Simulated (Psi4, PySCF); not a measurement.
HF$_{2}$O (SMILES F[OH+]F), charge +1, singlet, at a GFN2-xTB geometry. Base run: BLYP/6-31+G*, TDA (PySCF).

Here is a job for PySCF.
```python
from pyscf import gto, scf, dft, tdscf

mol = gto.Mole()
mol.atom = '''
    F    -0.02102198    1.09099780   -0.29497178
    O     0.15918872    0.00284033    0.49466221
    F    -0.05000597   -1.09574117   -0.27308818
    H    -0.63425824    0.01996772    1.15524200
'''
mol.basis = '6-31+g*'
mol.charge = 1
mol.verbose = 3
mol.build()

mf = dft.RKS(mol)
mf.xc = 'blyp'
mf.kernel()
td = mf.TDA()
td.nstates = 5
td.kernel()
td.analyze()
```

Programs used: Psi4, PySCF; a row that names a program was run with it.

Variants of this job, named by their change:

```csv
change,first excitation (eV),oscillator strength of the first,second (eV)
base,5.23,0.000,6.12
code = psi4,5.24,0.000,6.13
functional = m062x,5.91,0.001,6.43
basis = def2-SVP,5.32,0.000,6.11
nstates = 10,5.23,0.000,6.12
functional = lc_wpbe,6.00,0.001,6.75
conv_tol = 1e-3,5.23,0.000,6.12
functional = bhandhlyp,6.31,0.001,6.86
nstates = 2,5.23,0.000,6.12
functional = b3lyp,5.80,0.001,6.65
functional = hf,6.92,0.001,7.23
```

An iterative solver can miss low states, so a row lists the states that it found.
